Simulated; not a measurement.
Input (B97M-V/def2-TZVPD):

Input:
```yaml
crystal:
  periodic: [false, false, false]
  atoms:
    - {symbol: C, position_ang: [-0.39558635, 1.04640118, -0.09293006]}
    - {symbol: C, position_ang: [-1.18815432, -0.22778082, 0.08963297]}
    - {symbol: C, position_ang: [0.35181269, -0.04602439, -0.01412671]}
    - {symbol: O, position_ang: [1.41250103, -0.69974199, -0.00038146]}
    - {symbol: H, position_ang: [-0.51136367, 2.11496173, -0.20352438]}
    - {symbol: H, position_ang: [-1.74776241, -0.67517187, -0.74820044]}
    - {symbol: H, position_ang: [-1.64931435, -0.47742971, 1.05931933]}
basis:
  gaussian:
    orbitals: def2-TZVPD
hamiltonian:
  xc: {name: B97M-V}
total_charge: -1
output: {forces: true}
```

End of the output:

```
integrals: 0.07 GiB planned
859 factors; their error is unknown
mean field: 0.77 GiB planned
mean field evaluation 1: about -5202.7825 eV, gradient 4.0e1 eV
mean field evaluation 2: about -5196.5369 eV, gradient 6.1e1 eV
mean field evaluation 4: about -5206.5475 eV, gradient 8.0e0 eV
mean field evaluation 8: about -5206.6776 eV, gradient 1.8e-1 eV
mean field evaluation 16: about -5206.6497 eV, gradient 4.6e-4 eV
mean field -5206.64971012 eV, -191.3408476528 hartree, gradient 7.0e-5 eV, S^2 0.000000; 0 other end points of the search recorded, 0 dependent functions left out
the calculation of the forces begins
reference -5206.64977900 eV, -191.3408501843 hartree; 15, 15 occupied and 163, 163 virtual orbitals, 859 factors
Total energy: -5206.64977900 eV, -191.3408501843 hartree
Atom 0 at    -0.395586     1.046401    -0.092930 Å, force    -0.036956    -0.299453     0.034773 eV/Å
Atom 1 at    -1.188154    -0.227781     0.089633 Å, force     0.415306     0.210234    -0.045620 eV/Å
Atom 2 at     0.351813    -0.046024    -0.014127 Å, force    -0.169319     0.003589     0.008829 eV/Å
Atom 3 at     1.412501    -0.699742    -0.000381 Å, force    -0.224122     0.105968     0.000614 eV/Å
Atom 4 at    -0.511364     2.114962    -0.203524 Å, force    -0.003137    -0.033646     0.003852 eV/Å
Atom 5 at    -1.747762    -0.675172    -0.748200 Å, force     0.010813     0.010066     0.029966 eV/Å
Atom 6 at    -1.649314    -0.477430     1.059319 Å, force     0.007415     0.003241    -0.032414 eV/Å
Dipole moment:    -0.365540     0.198340    -0.001789 e Å
```
